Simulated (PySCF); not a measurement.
## Radial density of No⁶⁵⁺ (nobelium, charge +65)

UHF, [Kr] 4d1, 2D determinant. All numbers are calculated (PySCF 2.14, the non-relativistic Hamiltonian (point nucleus), in an even-tempered Gaussian basis (17 s from 11 bohr⁻², ratio 2.5; 11 p from 14 bohr⁻², ratio 2.5; 8 d from 14 bohr⁻², ratio 2.5; 4 f from 57 bohr⁻², ratio 2.7; 3 g from 85 bohr⁻², ratio 2.7)).

| r (bohr) | 4πr²ρ (e/bohr) | 4πr²(ρα − ρβ) |
| --- | --- | --- |
| 0.000253 | 0.5888 | 0.0000 |
| 0.000426 | 1.608 | 0.0000 |
| 0.000716 | 4.288 | 0.0000 |
| 0.00120 | 10.98 | 0.0000 |
| 0.00203 | 26.28 | 0.0000 |
| 0.00341 | 56.15 | -0.0001 |
| 0.00573 | 99.46 | -0.0001 |
| 0.00965 | 131.5 | 0.0007 |
| 0.0162 | 126.5 | 0.0127 |
| 0.0273 | 145.6 | 0.1398 |
| 0.0459 | 188.7 | 0.9005 |
| 0.0772 | 152.7 | 2.1406 |
| 0.130 | 161.6 | 0.1438 |
| 0.218 | 54.68 | 3.9865 |
| 0.367 | 26.11 | 2.1430 |
| 0.618 | 0.2518 | 0.0278 |

A non-relativistic calculation at this Z misses sizeable relativistic shifts. Spin-orbit coupling, absent here, splits the open shell strongly.
